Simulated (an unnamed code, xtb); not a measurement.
One start relaxed at several levels (xtb for GFN2-xTB, else the unnamed code in def2-TZVP; the unnamed code runs restricted): CH8OSi2 (intended: SMILES OC[SiH2][SiH3]), torsions set: O1-C2-Si3-Si4 = 180 deg, H5-O1-C2-Si3 = 180 deg, C2-Si3-Si4-H10 = -60 deg.

```xyz
12

O     -0.4242    -2.4281     0.6750
C     -0.6135    -1.2187    -0.0042
Si     0.6620     0.0354     0.5461
Si     0.3348     1.9509    -0.5532
H     -1.1239    -3.0503     0.3449
H     -0.5440    -1.3684    -1.1047
H     -1.6225    -0.8243     0.2343
H      2.0094    -0.4740     0.2520
H      0.5277     0.2703     1.9912
H      0.4683     1.7115    -1.9977
H     -1.0130     2.4601    -0.2595
H      1.3390     2.9355    -0.1240
```
Charge 0, spin multiplicity 1.

Bonds are judged by distance (1.2 times the sum of covalent radii, 1.32 for bridging hydrogen, 1.5 where pieces are held stiffly; atoms across a flat four-ring of two O, N, S or halogen bridges, and doubly bridged s-block atoms, are not joined).

```tsv
level	first stationary point	lowering from it (kcal/mol)	final structure	point group	C–O bonds (Å)	C–Si bonds (Å)	Si–Si bonds (Å)	lowest mode (cm⁻¹)	rough cost (core-s, shared machine)
GFN2-xTB	minimum	0.0	same bonds	Cs	1.417	1.912	2.313	23	-
PBE	minimum	0.0	same bonds	Cs	1.435	1.906	2.353	74	300
B3LYP (VWN5)	minimum	0.0	same bonds	Cs	[?]	[?]	[?]	77	500
```

Task: Estimate the withheld B3LYP (VWN5) entries.

Result: 
- B3LYP (VWN5), C–O bonds (Å): 1.431
- B3LYP (VWN5), C–Si bonds (Å): 1.901
- B3LYP (VWN5), Si–Si bonds (Å): 2.355

GFN2-xTB: Another start of this set ends 1.54 kcal/mol lower at this level (same bonds; that end against this one: another conformation, O–C–Si–Si torsions 42° against 180°; C1).
PBE: Another start of this set ends 0.57 kcal/mol lower at this level (same bonds; that end against this one: another conformation, H–O–C–Si torsions 59° against 180°; C1).
B3LYP (VWN5): Another start of this set ends 0.45 kcal/mol lower at this level (same bonds; that end against this one: another conformation, O–C–Si–Si torsions 53° against 180°; C1).
